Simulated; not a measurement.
Species: Cm29+. Configuration: [Kr] 4d10 4f14 5s2 5p5 (the NIST ground configuration). Method: non-relativistic Kohn-Sham, LB94 model potential, spin-polarised, spherical densities, point nucleus; open shells are filled with parallel spins first (spin-orbit coupling, left out, can overturn this in heavy ions); relativity is left out, which matters for an element this heavy; computed with a radial shooting solver on a logarithmic mesh with Libxc functionals.

Radial electron density D(r) = 4 pi r^2 rho(r):

```
   r/bohr * D(r) (the largest magnitude, 179, reaches the edge; | marks zero)
 0.001308 |  *
 0.001703 |    *
 0.002218 |       *
 0.002865 |           *
 0.003731 |                *
 0.004858 |                      *
 0.006326 |                             *
 0.008237 |                                  *
  0.01064 |                                     *
  0.01385 |                                     *
  0.01804 |                                   *
  0.02349 |                                    *
  0.03059 |                                          *
  0.03983 |                                                    *
  0.05145 |                                                      *
    0.067 |                                                *
  0.08724 |                                               *
   0.1136 |                                                     *
   0.1479 |                                                *
   0.1926 |                                    *
   0.2488 |                                     *
    0.324 |                                    *
   0.4218 |                    *
   0.5493 |         *
   0.7153 |    *
   0.9314 | *
    1.203 *
    1.567 *
```

D(r) has 4 maxima, at r = 0.0119, 0.0483, 0.122, 0.285 bohr, and minima at 0.0200, 0.0799, 0.212 bohr, inside which lie 1.91, 11.40, 31.19 electrons.

Time and hardware: the calculation behind this took 0.26 s of wall time on one thread (processor not recorded).
